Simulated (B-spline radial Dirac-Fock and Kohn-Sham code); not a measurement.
Magnetic form factor of the 3d shell of Sg⁸⁶⁺

System: Sg⁸⁶⁺ in the configuration [Ar] 3d2 (predicted ground configuration).

These are calculated numbers from a radial atomic solver; the model is Dirac-Fock densities. ⟨j_K⟩ is the integral of the 3d radial density with the spherical Bessel function j_K(4πsr), s = sin θ/λ.

| s (Å⁻¹) | ⟨j0⟩ | ⟨j2⟩ | ⟨j4⟩ |
| --- | --- | --- | --- |
| 0 | 1.0000 | 0.0000 | 0.0000 |
| 0.05 | 0.9998 | 0.0001 | 0.0000 |
| 0.1 | 0.9990 | 0.0004 | 0.0000 |
| 0.15 | 0.9978 | 0.0009 | 0.0000 |
| 0.2 | 0.9961 | 0.0016 | 0.0000 |
| 0.25 | 0.9939 | 0.0024 | 0.0000 |
| 0.3 | 0.9912 | 0.0035 | 0.0000 |
| 0.35 | 0.9880 | 0.0048 | 0.0000 |
| 0.4 | 0.9844 | 0.0062 | 0.0000 |
| 0.45 | 0.9803 | 0.0079 | 0.0000 |
| 0.5 | 0.9757 | 0.0097 | 0.0000 |
| 0.6 | 0.9652 | 0.0138 | 0.0001 |
| 0.7 | 0.9530 | 0.0186 | 0.0001 |
| 0.8 | 0.9390 | 0.0241 | 0.0002 |
| 0.9 | 0.9234 | 0.0301 | 0.0004 |
| 1 | 0.9063 | 0.0367 | 0.0006 |
| 1.1 | 0.8878 | 0.0437 | 0.0008 |
| 1.2 | 0.8679 | 0.0512 | 0.0012 |
| 1.4 | 0.8246 | 0.0673 | 0.0021 |
| 1.6 | 0.7773 | 0.0843 | 0.0034 |

Radial moments of the shell: ⟨r²⟩ = 0.01334, ⟨r⁴⟩ = 0.0002970, ⟨r⁶⟩ = 9.917e-06 in powers of bohr.
